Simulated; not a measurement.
Relaxation path of [Cl7Si3]+ (intended: bonds 7 Cl–Si, 2 Si–Si) (torsions set: Cl1-Si2-Si4-Si7 = 180 deg, Si2-Si4-Si7-Cl8 = -60 deg; pre-relaxed with GFN2-xTB). Level of theory: PBE0/def2-SVP, restricted.

```xyz
10

Cl     0.9672     2.0050    -3.3333
Si     0.1067     1.0395    -1.8549
Cl    -1.8333     0.8047    -2.0687
Si     1.0518     0.0919     0.1782
Cl     2.4236    -1.2287    -0.4429
Cl     1.9123     1.6290     1.1311
Si    -0.7749    -0.9057     1.3958
Cl    -2.1031     0.5706     1.7238
Cl    -0.1633    -1.7301     3.1050
Cl    -1.5871    -2.2763     0.1659
```
Charge +1, spin multiplicity 1.

Energy above the end point at the optimiser's evaluations (trial steps that it rejected included):

```tsv
evaluation	kcal/mol
1	3.89
2	1.49
3	0.54
4	0.34
5	0.11
6	0.04
7	0.04
8	0.01
9	0.00
10	0.00
11	0.00
```

Distances along the way (Å):

```tsv
evaluation	Si4–Si7	Si4–Cl6	Si4–Cl5
1	2.41	2.00	2.00
3	2.36	2.03	2.03
5	2.34	2.03	2.03
7	2.34	2.03	2.03
9	2.35	2.04	2.04
11	2.35	2.04	2.04
```

Outcome: the intended bonds are there; not proven a minimum (small imaginary modes left: 14i cm⁻¹) (Cs). Another start of this set ends 11.4 kcal/mol lower at this level (Cl[Si]1(Cl)[Cl+][Si](Cl)(Cl)[Si]1(Cl)Cl; C2v).
